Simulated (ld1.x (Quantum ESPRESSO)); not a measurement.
The numbers below are computed, except where a source is named.
## Hardness and transferability of assorted potentials

Generated with ld1.x 7.5 (TM, RRKJ, ultrasoft, PAW), atompaw 4.2 or ONCVPSP 4.0.1. The cutoff is in Ry: for ld1.x and atompaw files where the sum of valence levels is converged to 10 mRy in a Bessel basis, for ONCV files where the hardest occupied wave has 1 mHa per electron of residual kinetic energy. The error is the largest all-electron minus pseudo excitation energy over each file’s own four to seven test configurations (ionisations up to +4, promotions, holes and added fractions of an electron), all of which were solved. The labels leave out finer settings (local radius, basis sizes, second energies), which also bear on the numbers. Spin-polarised tests are not counted. The rows are a selection from randomly drawn settings: files with unsolved tests, undetermined cutoffs or missed reference levels are left out.

```tsv
element	potential	cutoff (Ry)	largest error (meV)	bound ghosts
O	ultrasoft, LDA (PZ), scalar-relativistic, rc 0.80/1.35 (sp), local smoothed, core correction no, reference 2s2 2p3.5	45	+759	none
Al	RRKJ, BLYP, scalar-relativistic, rc 2.20/1.70/2.25 (spd), local s, core correction no, reference 3s2 3p0	10	+77	none
Si	PAW, PBE, scalar-relativistic, rc 1.80/2.35 (sp), local smoothed, core correction yes, reference 3s1.5 3p2.5	10	-51	none
P	TM, PBE, non-relativistic, rc 1.60/1.95 (sp), local p, core correction yes, reference 3s2 3p3	21	+133	none
Ce	RRKJ, LDA (PZ), fully relativistic, rc 2.40/2.80/2.75 (spd), local smoothed, core correction no, reference 5s2 5p6 5d1 6s0 6p0	21	-494	none
Pb	RRKJ, PBE, scalar-relativistic, rc 1.45/2.95/1.20/2.75 (spdf), local s, core correction yes, reference 5d10 6s2 6p2	120	-89	none
At	TM, PBE, scalar-relativistic, rc 1.70/1.95/1.60 (spd), local s, core correction yes, reference 5d10 6s2 6p5	70	-277	none
```

Question: Fill in the row for Au: TM, PBE, scalar-relativistic, rc 1.65/1.05/1.80 (spd), local s, core correction yes, reference 5p6 5d10 6s0 6p0.

Answer: cutoff 140 Ry, largest error -468 meV, bound ghosts: none.

Question: Fill in the row for O: PAW, BP86, scalar-relativistic, rc 0.75/1.35/1.35 (spd), local smoothed, core correction yes, reference 2s2 2p3.

Answer: cutoff 55 Ry, largest error -21 meV, bound ghosts: none.

Question: Fill in the row for Fr: TM, PBEsol, scalar-relativistic, rc 4.00/2.25/3.10/3.35 (spdf), local s, core correction yes, reference 6p6 7s1 7p0.

Answer: cutoff 25 Ry, largest error -115 meV, bound ghosts: none.

Cost: 10 timed runs behind this needed 0.73 to 2.2 s of wall time each (median 1.3 s), on one thread (processor not recorded).
